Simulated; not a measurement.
`BB[SiH3]` + `CCCC(O)CCC` → `CCBB[SiH3]` + `CCCC(C)O`  (formal exchange of groups at a B–H bond)

Computed with an electronic-structure code on PBE0-D4/def2-TZVP structures; ΔE is electronic, products minus reactants. CCSD(T)/CBS adds triple-zeta CCSD(T) − MP2 to the extrapolated MP2 energy (def2 sets, frozen cores). Functionals use def2-TZVPP. Each species was taken in one conformer, which may not be the lowest.

(1) Is it downhill or uphill in electronic energy at CCSD(T)/CBS, and by how much? (Estimate.)

(2) What do these levels give: r2SCAN-D4, B2PLYP, PBE, PBE0, HF/def2-TZVPP, CCSD(T)/def2-TZVPP? (An estimate is asked.)

Largest T1 diagnostic among the species: 0.015.

Answers

(1) Computed: Downhill: ΔE = -37.1 kJ/mol.

(2) Computed: r2SCAN-D4 -40.3, B2PLYP -40.7, PBE -44.5, PBE0 -43.1, HF/def2-TZVPP -39.0, CCSD(T)/def2-TZVPP -35.6 kJ/mol.

The D4 term adds +4.4 kJ/mol with B3LYP and +2.6 kJ/mol with PBE0; it sums over pairs of atoms, weighted by their polarisabilities, and B3LYP, whose exchange is more repulsive, gets the larger term.

B3LYP here is the variant with VWN-RPA as its local correlation; programs differ in this.

Wall times of runs on species here (9 to 24 atoms): PBE0-D4/def2-TZVPP single point (4 runs), 1.6 to 6 s each on 2 to 4 threads, plus one NVIDIA H100 GPU for 2 of the runs; PBE0-D4/def2-TZVP vibrational analysis, 47 s on 2 threads. They ran on various AMD EPYC, Arm Neoverse and Intel Xeon processors. The hosts and some GPUs were shared, and the program was a development build.
